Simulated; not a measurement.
Gas-phase electronic energies from the program, PBE0-D4/def2-TZVP geometries. CCSD(T)/CBS is the MP2 limit (def2-TZVPP, def2-QZVPP) plus CCSD(T) − MP2 in def2-TZVPP, frozen cores. This one scheme is used for every species. DFT in def2-TZVPP. Each species was taken in one conformer, which may not be the lowest.

Consider the formal exchange of groups at the Si–Si bond: `C[SiH2][SiH2][SiH2]F` + `BO` → `OB[SiH2][SiH2]F` + `C[SiH3]`.

```csv
level,ΔE (kJ/mol)
PBE-D4,20.1
r2SCAN-D4,19.5
PBE0-D4,22.7
ωB97M-V,17.6
r2SCAN,18.4
MP2/def2-TZVPP,22.0
CCSD/def2-TZVPP,19.8
MP2/def2-QZVPP,22.9
```

Question: What does CCSD(T)/CBS give? (An estimate is asked.)

Answer: The calculation gave: +20.7 kJ/mol. The listed levels differ from it by -0.6, -1.2, 2.0, -3.1, -2.3, 1.3, -0.9, 2.2 kJ/mol.

Largest T1 diagnostic among the species: 0.014.

The D4 term adds +4.1 kJ/mol with B3LYP and +2.8 kJ/mol with PBE0; it sums over pairs of atoms, weighted by their polarisabilities, and B3LYP, whose exchange is more repulsive, gets the larger term.

B3LYP here is the variant with VWN-RPA as its local correlation; programs differ in this.

CCSD(T)/CBS has its own doubt, a few kJ/mol and more with outer-core shells, so smaller differences from it don't rank the levels.

Wall-clock times of runs on species here (5 to 14 atoms): PBE0-D4/def2-TZVPP single point (4 runs), 0.65 to 2.7 s each on 2 to 4 threads, plus one NVIDIA H100 GPU for one of the runs; CCSD(T)/def2-QZVPP single point, 37 s on 2 threads. They ran on AMD EPYC 7R13 or Arm Neoverse V2 (where recorded). Some hosts and some GPUs were shared, so the times are rough. The program was a development build.
